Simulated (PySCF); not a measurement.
Intended: C2H8BN (SMILES CBNC), singlet, geometry from GFN2-xTB, PySCF with CASSCF(4,5)/STO-3G.

The PySCF input:
```python
from pyscf import gto, scf, mcscf
import numpy

mol = gto.M(
    atom='''
B    -0.589798   -0.099154    0.840430
H    -1.510874   -0.380276    1.513981
C     0.702699    0.601330    1.443577
H     1.596110   -0.001741    1.286108
H     0.617923    0.774572    2.513065
H     0.890527    1.567148    0.976040
N    -0.679173   -0.405085   -0.504147
C     0.292715   -0.174380   -1.548427
H    -1.511281   -0.850439   -0.864031
H    -0.119668    0.473354   -2.327998
H     0.595712   -1.117319   -2.013624
H     1.172263    0.304360   -1.127567
''',
    basis='sto-3g',
    charge=0,
    spin=0,
    verbose=3,
)

mf = scf.RHF(mol)
mf.kernel()
mc = mcscf.CASSCF(mf, 5, 5)
mc.fix_spin_(ss=0.0)
mc.kernel()
occ = numpy.linalg.eigvalsh(mc.fcisolver.make_rdm1(mc.ci, mc.ncas, mc.nelecas))[::-1]
ss = mc.fcisolver.spin_square(mc.ci, mc.ncas, mc.nelecas)[0]
print('natural occupations', occ.round(4), ' <S^2>', round(ss, 4))
```

Output, abridged:

```
converged SCF energy = -157.635034992001
Traceback (most recent call last):
  File "input.py", line 29, in <module>
  File "site-packages/pyscf/mcscf/mc1step.py", line 870, in kernel
  File "site-packages/pyscf/mcscf/casci.py", line 875, in check_sanity
  File "site-packages/pyscf/mcscf/casci.py", line 825, in ncore
AssertionError
```

Task: Why isn't this the intended calculation, and what should change?

Result: The active electrons leave an odd number for the core. The run stops with an error: `AssertionError`. Mend: 4 active electrons.
```diff
 mf.kernel()
-mc = mcscf.CASSCF(mf, 5, 5)
+mc = mcscf.CASSCF(mf, 5, 4)
 mc.fix_spin_(ss=0.0)
```
The mended run converges to -157.66177 Eh.
